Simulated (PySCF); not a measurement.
Isomers of C6H10S, from PBE0-D3(BJ)/def2-SVP geometry optimisation, gas phase (PySCF). One conformer each, no zero-point energy, no frequencies.

**Question.** Which isomer lies lower at this level?
A. `[CH3:1][CH:2]=[C:3]=[C:4]([CH3:5])[S:6][CH3:7]` with C3–C4–S6–C7 -1°: A = 2912, B = 1413, C = 1017 MHz, dipole 1.35 D
B. `[SH:1][C@H:2]1[C@@H:3]2[CH2:4][CH2:5][C@H:6]1[CH2:7]2` with H–S1–C2–C3 -164°: A = 4871, B = 1587, C = 1553 MHz, dipole 1.53 D

**Answer.** B. That is `[C@H]12[C@@H](S)[C@@H](C2)CC1`, 20.2 kcal/mol below the other.

```csv
SMILES,mapped SMILES,E (Eh),relative (kcal/mol),relative (kJ/mol),dipole (D)
S[C@H]1[C@@H]2CC[C@H]1C2,[SH:1][C@H:2]1[C@@H:3]2[CH2:4][CH2:5][C@H:6]1[CH2:7]2,-632.11819,0.0,0.0,1.53
CC=C=C(C)SC,[CH3:1][CH:2]=[C:3]=[C:4]([CH3:5])[S:6][CH3:7],-632.08600,20.2,84.5,1.35
```

As drawn, the lower has a four-membered ring and an S–H bond, which the higher lacks; the higher has cumulated double bonds and a C=C bond outside aromatic rings, which the lower lacks.

Timing: of two timed runs behind this (PBE0-D3(BJ)/def2-SVP geometry optimisation; inputs of 17 atoms), the shorter needed 34 s of wall time and the longer 56 s, on one thread of Arm Neoverse V2 (where recorded). Some hosts were shared with other jobs, which can slow a run.
